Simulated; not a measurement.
A set of 12 reactions (redistribution), with CCSD(T)/CBS values in kJ/mol:

| reaction | ΔE |
| --- | --- |
| `C[SiH](N)CN` + `C#C[SiH2][GaH2]` → `C[SiH](N)[GaH2]` + `C#C[SiH2]CN` | 12.2 |
| `CO[SiH](O)Cl` + `O[SiH](Cl)[Si](O)(Cl)Cl` → `CO[Si@H](Cl)[Si@H](O)Cl` + `O[Si](O)(Cl)Cl` | 6.8 |
| `CN(C)[Si]Cl` + `[CH3][Ga]([Br])[Br]` → `C[Si]Cl` + `C[N](C)[Ga]([Br])[Br]` | 86.6 |
| `CO[CH2][ZnH]` + `[F][AlH][O][SiH3]` → `[SiH3][O][ZnH]` + `CO[CH2][AlH][F]` | 77.8 |
| `[BH2][GeH2][CH]=O` + `B[SiH2]C` → `O=[CH][GeH3]` + `BB[SiH2]C` | -21.5 |
| `C[N](C)[Hf]([NH2])([OH])[Cl]` + `C[N](C)[W]([OH])(=[S])=[S]` → `C[N](C)[Hf]([OH])([Cl])[N](C)C` + `[NH2][W]([OH])(=[S])=[S]` | 12.7 |
| `BC([SiH3])BCl` + `[AlH]1[SiH2][S]1` → `BC(B)[SiH3]` + `Cl[SiH]1[AlH][S]1` | 2.1 |
| `OB(O)Br` + `[OH][Ga]([Br])[O][SiH3]` → `OB(Br)O[SiH3]` + `[OH][Ga]([OH])[Br]` | 7.3 |
| `[NH2][SnH2][NH2]` + `[SiH3]OB(Cl)Cl` → `[NH2][SnH2][Cl]` + `NB(Cl)O[SiH3]` | -130.0 |
| `C=N[SiH2]N1BC1` + `CN[SiH3]` → `C=N[SiH2]N[SiH3]` + `CN1BC1` | -15.1 |
| `Cl[Si](Cl)(Cl)I` + `C=CC[SiH](F)F` → `F[Si](Cl)(Cl)I` + `C=CC[SiH](F)Cl` | 0.0 |
| `[NH2][GaH][SiH2][SiH3]` + `N=[CH][SnH3]` → `N=[CH][GaH][NH2]` + `[SiH3][SiH2][SnH3]` | -22.0 |

Calculated with an electronic-structure code (gas phase, PBE0-D4/def2-TZVP geometries, no zero-point term in ΔE). CBS: MP2 limit from def2 TZ/QZ plus the TZ coupled-cluster correction, frozen cores. This one scheme is used for every species. DFT in def2-TZVPP. B3LYP here is the variant with VWN-RPA as its local correlation; programs differ in this. Elements past krypton have def2 core potentials. For Br, Ga, Ge, Hf, I, Sn, W outer-core shells are correlated without core-valence functions, which leaves a few kJ/mol of doubt a bond. Scalar relativity is left out up to krypton. Each species was taken in one conformer, which may not be the lowest.

Question: Give the mean, mean absolute and largest difference (level minus CCSD(T)/CBS, kJ/mol) for: r2SCAN-D4, PBE0-D4, ωB97X-V, ωB97M-V, PBE, B3LYP, HF/def2-TZVPP, MP2/def2-TZVPP, CCSD/def2-TZVPP, CCSD(T)/def2-TZVPP, MP2/def2-QZVPP, SCS-MP2/def2-QZVPP, MP2/CBS(def2), CCSD/CBS(def2). (Estimate.)

Answer: the program gave:
```
             level  mean  mean absolute  largest
         r2SCAN-D4  -0.9            3.6    -12.9
           PBE0-D4  -1.0            3.4    -11.3
           ωB97X-V  -1.1            2.5     -6.9
           ωB97M-V  -1.0            2.5     -8.8
               PBE  -0.8            4.1    -13.2
             B3LYP  -0.7            3.7     -9.8
     HF/def2-TZVPP  -1.5            5.5    -24.6
    MP2/def2-TZVPP   2.1            2.4      6.7
   CCSD/def2-TZVPP   0.4            2.3      4.7
CCSD(T)/def2-TZVPP   1.0            2.2      5.4
    MP2/def2-QZVPP   1.4            2.2      7.2
SCS-MP2/def2-QZVPP   1.0            1.5      4.6
     MP2/CBS(def2)   1.1            2.7      7.7
    CCSD/CBS(def2)  -0.6            1.2     -4.5
```

The largest T1 diagnostic in the set is 0.022, for `[NH2][W]([OH])(=[S])=[S]` (customary mark 0.02).

CCSD(T)/CBS is a level of theory with its own doubt, and the functionals carry their triple-zeta basis error, so these figures describe this set and don't rank the functionals.

Wall-clock times of runs on species here (5 to 22 atoms): PBE0-D4/def2-TZVPP single point (48 runs), 0.6 to 8.5 s each on 2 to 4 threads, plus one NVIDIA H100 GPU for 7 of the runs; wB97X-V/def2-TZVPP single point (48 runs), 1.6 to 16 s each on 2 to 4 threads, plus one NVIDIA H100 GPU for 7 of the runs; wB97M-V/def2-TZVPP single point (48 runs), 2.1 to 23 s each on 2 to 4 threads, plus one NVIDIA H100 GPU for 7 of the runs; CCSD(T)/def2-QZVPP single point (3 runs), 6.5 to 27 s each on one NVIDIA H100 GPU, with 2 threads; PBE0-D4/def2-TZVP relaxation (48 runs), 6.5 s to 1.8 min each on 2 to 4 threads, plus one NVIDIA H100 GPU for 11 of the runs; PBE0-D4/def2-TZVP vibrational analysis (36 runs), 22 s to 5.9 min each on 2 to 4 threads, plus one NVIDIA H100 GPU for 6 of the runs. They ran on various AMD EPYC, Arm Neoverse and Intel Xeon processors (where recorded). Some hosts and some GPUs were shared, and the program was a development build.
